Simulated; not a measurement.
`OC[B](Cl)[GeH3]` → `OCBCl` + `[GeH2]`  (germylene loss)

Computed with an electronic-structure code on PBE0-D4/def2-TZVP structures; ΔE is electronic, products minus reactants. CBS: MP2 limit from def2 TZ/QZ plus the TZ coupled-cluster correction, frozen cores. Functionals use def2-TZVPP. B3LYP here is the variant with VWN-RPA as its local correlation; programs differ in this. For Ge outer-core shells are correlated without core-valence functions, which leaves a few kJ/mol of doubt a bond. Scalar relativity is left out up to krypton. Each species was taken in one conformer, which may not be the lowest.

`OC[B](Cl)[GeH3]`:

```xyz
11

O    -1.039   -0.476    1.583
C     0.029    0.438    1.425
B     0.684    0.511    0.009
Cl    2.055    1.579   -0.192
Ge   -0.002   -0.603   -1.596
H    -1.698   -0.303    0.906
H    -0.252    1.457    1.745
H     0.807    0.135    2.139
H    -1.545   -0.652   -1.602
H     0.495   -2.053   -1.471
H     0.465   -0.035   -2.945
```

`OCBCl`:

Cartesian coordinates in Å:
```
O -0.530 1.483 -0.138
C -0.378 0.146 -0.541
B 0.460 -0.816 0.339
Cl 1.194 -0.237 1.818
H -0.062 1.603 0.694
H 0.058 0.106 -1.554
H -1.368 -0.327 -0.663
H 0.627 -1.959 0.046
```

`[GeH2]`:

```xyz
3

Ge   -0.536   -0.345   -0.391
H    -0.405    1.076    0.321
H     0.941   -0.731    0.069
```

```
             level  ΔE (kJ/mol)  difference from CCSD(T)/CBS
            PBE-D4        159.2                          0.0
         r2SCAN-D4        170.9                         11.7
           PBE0-D4        165.9                          6.7
          B3LYP-D4        140.3                        -18.9
           ωB97X-V        161.5                          2.3
           ωB97M-V        146.9                        -12.3
            B2PLYP        144.6                        -14.6
               PBE        150.3                         -8.9
            r2SCAN        168.5                          9.3
              PBE0        157.9                         -1.3
             B3LYP        125.9                        -33.3
     HF/def2-TZVPP        118.5                        -40.7
    MP2/def2-TZVPP        175.7                         16.5
SCS-MP2/def2-TZVPP        159.6                          0.4
   CCSD/def2-TZVPP        156.3                         -2.9
CCSD(T)/def2-TZVPP        162.7                          3.5
     HF/def2-QZVPP        116.1                        -43.1
    MP2/def2-QZVPP        172.9                         13.7
SCS-MP2/def2-QZVPP        157.3                         -1.9
      HF/CBS(def2)        115.8                        -43.4
     MP2/CBS(def2)        172.2                         13.0
    CCSD/CBS(def2)        152.8                         -6.4
       CCSD(T)/CBS        159.2                            0
```

Largest T1 diagnostic among the species: 0.012.

From PBE to PBE0 (25 % exact exchange), in def2-TZVPP and without D4, ΔE moves by +7.6 kJ/mol. The D4 term adds +14.3 kJ/mol with B3LYP and +7.9 kJ/mol with PBE0; it sums over pairs of atoms, weighted by their polarisabilities, and B3LYP, whose exchange is more repulsive, gets the larger term. In def2-TZVPP, CCSD(T) changes the Hartree–Fock value by +44.2 kJ/mol (the triples alone add +6.4 kJ/mol) and MP2 changes it by +57.2 kJ/mol.

CCSD(T)/CBS has its own doubt, a few kJ/mol and more with outer-core shells, so smaller differences from it don't rank the levels.

Wall times of runs on species here (3 to 11 atoms): PBE-D4/def2-TZVPP single point (3 runs), 0.6 to 3.4 s each on 2 to 4 threads; B3LYP-D4/def2-TZVPP single point (3 runs), 0.7 to 7 s each on 2 to 4 threads; B97M-V/def2-TZVPP single point (2 runs), 1.7 to 10 s each on 2 threads; wB97M-V/def2-TZVPP single point (3 runs), 2 to 17 s each on 2 to 4 threads; MP2/def2-QZVPP single point (2 runs), 17 to 40 s each on 2 to 4 threads; CCSD(T)/def2-TZVPP single point (3 runs), 1.2 s to 6.3 min each on 2 to 4 threads. The processor was Arm Neoverse V1 (where recorded). Some hosts were shared, and the program was a development build.
